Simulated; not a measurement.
An input meant for Be(CN)2 (BeC₂N₂) (charge 0, singlet).

```yaml
crystal:
  periodic: [false, false, false]
  atoms:
    - {symbol: Be, position_ang: [0.011435, 0.011850, -0.000116]}
    - {symbol: C, position_ang: [0.017873, 0.022170, 3.105564]}
    - {symbol: N, position_ang: [0.008378, 0.026500, 5.286826]}
    - {symbol: C, position_ang: [-0.008052, -0.016192, -3.105647]}
    - {symbol: N, position_ang: [-0.029634, -0.044328, -5.286647]}
basis:
  gaussian: {orbitals: x2c-TZVPPall, nuclear_model: gaussian}
hamiltonian: {xc: {name: LC-wPBE}}
scf: {omitted_lower_state_checks: [starts]}
output: {forces: true}
```

```sh
$ dft run in.yaml --threads 4 --pin off --events-out ev --progress --plain --max-ram 3916MiB
```

Shortened log:

```
Functional definition: LC-wPBE
811 factors; their error is unknown
252 factors; integrals over basis functions are off by at most 1.0e-4 eV
mean field evaluation 1: about -5372.7460 eV, gradient 1.3e2 eV
mean field evaluation 2: about -4895.5155 eV, gradient 2.8e2 eV
mean field evaluation 4: about -5406.8856 eV, gradient 7.7e1 eV
mean field evaluation 8: about -5407.8618 eV, gradient 6.4e1 eV
mean field evaluation 16: about -5420.8914 eV, gradient 1.5e-1 eV
mean field evaluation 32: about -5420.9038 eV, gradient 5.0e-2 eV
mean field -5420.90400042 eV, -199.2145475949 hartree, gradient 3.5e-10 eV, S^2 0.000000; 0 other end points of the search recorded, 0 dependent functions left out
reference -5420.90400043 eV, -199.2145475952 hartree; 15, 15 occupied and 128, 128 virtual orbitals, 811 factors
Total energy: -5420.90400043 eV, -199.2145475952 hartree
Relativity: scalar
Atom 0 at     0.011435     0.011850    -0.000116 Å, force    -0.085882    -0.077809     0.001217 eV/Å
Atom 1 at     0.017873     0.022170     3.105564 Å, force     0.597106    -0.513361     5.634147 eV/Å
Atom 2 at     0.008378     0.026500     5.286826 Å, force    -0.337698     0.295916    -6.753238 eV/Å
Atom 3 at    -0.008052    -0.016192    -3.105647 Å, force    -0.503040     0.609078    -5.641451 eV/Å
Atom 4 at    -0.029634    -0.044328    -5.286647 Å, force     0.329514    -0.313824     6.759324 eV/Å
Dipole moment:     0.013511     0.012555     0.003808 e Å
Checks for a lower state left out: starts
```

Something in this input is off. What?

The coordinates are in bohr but typed as ångström. The run converged. The result belongs to that input, not to the species as meant.

The calculation behind this (5 atoms in its input) took 15 s of wall time on 4 threads of Arm Neoverse V1. The host was shared, and the program was a development build.
